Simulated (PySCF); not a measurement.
GaMe2(malonaldehydate), C5H9GaO2.
Geometry (PBE0-D3(BJ)/def2-SVP, Å), atoms numbered from 1 in this order:
```xyz
17
C5H9GaO2 angstrom
Ga     0.7165   -0.0101    0.5021
C      0.3233   -0.0588    2.4221
H     -0.7565    0.0538    2.6007
H      0.8465    0.7476    2.9582
H      0.6451   -1.0169    2.8592
C      2.4095    0.0012   -0.4852
H      2.2283   -0.0973   -1.5660
H      3.0607   -0.8277   -0.1682
H      2.9550    0.9421   -0.3136
O     -0.3987    1.4293   -0.2787
C     -1.4281    1.2601   -0.9882
C     -1.9882    0.0416   -1.3856
C     -1.4450   -1.1987   -1.0324
O     -0.4183   -1.4066   -0.3302
H     -1.9313    2.1858   -1.3266
H     -2.8861    0.0588   -2.0032
H     -1.9612   -2.1044   -1.4042
```

Computed, not measured: TDDFT CAM-B3LYP/def2-SVPD, vertical, gas phase, core orbitals frozen in the response in PySCF. The CAM-B3LYP/def2-SVPD calculation is non-relativistic and has no spin–orbit coupling, an omission that weighs most on gallium.

Kohn–Sham orbitals with the atoms that hold most of them (Löwdin shares over 4%, at most four atoms; ? is withheld):

```json
{"orbital": "LUMO+2", "ε (eV)": "1.44", "atoms": "C12 16%, H16 12%, C13 10%, C11 10%"}
{"orbital": "LUMO+1", "ε (eV)": "0.80", "atoms": "Ga1 46%, C12 5%, C11 5%, C13 5%"}
{"orbital": "LUMO", "ε (eV)": "?", "atoms": "?"}
{"orbital": "HOMO", "ε (eV)": "-8.27", "atoms": "?"}
{"orbital": "HOMO-1", "ε (eV)": "-9.26", "atoms": "C6 18%, C2 17%, C12 14%, Ga1 13%"}
{"orbital": "HOMO-2", "ε (eV)": "-9.70", "atoms": "O14 31%, O10 30%, C13 8%, C11 8%"}
{"orbital": "HOMO-3", "ε (eV)": "-10.23", "atoms": "C2 16%, C6 16%, Ga1 16%, O10 14%"}
```

Question: Give the leading atoms of the HOMO.

Answer: C12 (bonded to 2 C and H) 22%; O10 (bonded to C and Ga) 13%; O14 (bonded to C and Ga) 13%; C2 (bonded to Ga and 3 H) 11%. By element: carbon 33% or more, oxygen 25%.

Question: Give the leading atoms of the LUMO.

Answer: C13 (bonded to C, O and H) 25%; C11 (bonded to C, O and H) 25%; O14 (bonded to C and Ga) 16%; O10 (bonded to C and Ga) 16%. By element: carbon 50% or more, oxygen 31%.

Question: What is the LUMO energy, and the HOMO–LUMO gap?

Answer: ε(LUMO) = -0.89 eV; the gap is 7.39 eV (0.2714 hartree).

Question: How does S1 compare with the orbital gap of 7.39 eV?

Answer: S1 is at 4.50 eV (f = 0.107), 2.89 eV below the gap, made of HOMO→LUMO (97%). Without the coupling terms of the response equations the lowest excitation would equal the gap.

Question: One configuration dominates each of S1, S2, S4 and S5. Which, and how do the shares of the two leading atoms of either orbital change from the occupied to the empty one?

Answer: 
- S1 (4.50 eV, f 0.107), HOMO→LUMO (97%): C12 22% → at most 16%, O10 13% → 16%, C13 at most 11% → 25%, C11 at most 11% → 25%
- S2 (4.54 eV, f 0.0014), HOMO-2→LUMO (97%): O14 31% → 16%, O10 30% → 16%, C13 8% → 25%, C11 8% → 25%
- S4 (5.73 eV, f 0.075), HOMO-1→LUMO (98%): C6 18% → at most 16%, C2 17% → at most 16%, C13 at most 13% → 25%, C11 at most 13% → 25%
- S5 (6.44 eV, f 0.0020), HOMO→LUMO+1 (82%): C12 22% → 5%, O10 13% → at most 5%, Ga1 at most 11% → 46%

Löwdin shares depend on the basis, the more so with diffuse functions.

One conformer stands for the species.

Cost: the TDDFT CAM-B3LYP/def2-SVPD run behind this (17 atoms in its input) needed 3.9 min (wall time) on one thread of Intel Xeon at 2.5 GHz, with a peak memory of 1.5 GiB. The host was shared with other jobs.
